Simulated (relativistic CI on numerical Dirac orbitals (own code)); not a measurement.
## Slater and spin-orbit integrals, Mt XCVI

These numbers are calculated, not measured: Dirac-Coulomb-Breit CI, orbitals from a KLI potential per configuration, a model potential for QED, unscaled Slater integrals (own radial code, finite nucleus).

Slater integrals F^k, G^k are unscaled and averaged over j, outside the closed core [Ne]; ζ comes from projecting the Hamiltonian with its Breit term on Σ l·s of the shell.

- 3s2 3p2: F^2(3p,3p) = 851790, ζ(3p) = 1.3884e+07 cm⁻¹; <r>(3p) = 0.1099, <r^2>(3p) = 0.01422 (bohr units).
- 3s2 3p 3d: ζ(3p) = 1.3885e+07, F^2(3p,3d) = 875710, G^1(3p,3d) = 919020, G^3(3p,3d) = 613840, ζ(3d) = 1.5502e+06 cm⁻¹; <r>(3p) = 0.11, <r^2>(3p) = 0.01422, <r>(3d) = 0.1012, <r^2>(3d) = 0.01182 (bohr units).
- 3s 3p3: F^2(3p,3p) = 851720, G^1(3s,3p) = 1.1151e+06, ζ(3p) = 1.3888e+07 cm⁻¹; <r>(3s) = 0.1058, <r^2>(3s) = 0.01295, <r>(3p) = 0.1099, <r^2>(3p) = 0.01422 (bohr units).

Averages of the first 10 configurations, taken without configuration mixing, which lowers the lowest level and can move excited configurations by several eV; other configurations of the list can lie among them:

```csv
Configuration,Parity,States,Average energy above the lowest level (eV)
3s2 3p2,even,15,3431.3
3s2 3p 3d,odd,60,4956.6
3s 3p3,odd,40,5483.1
3s2 3d2,even,45,6496.6
3p4,even,15,7574.7
3s 3p2 3d,even,300,6991.3
3p2 3d2,even,675,10571.4
3s 3p 3d2,odd,540,8514.1
3p3 3d,odd,200,9065.8
3s2 3d 4s,even,20,11527.7
```

The calculation behind this needed 0.84 s of wall time on one thread (processor not recorded).
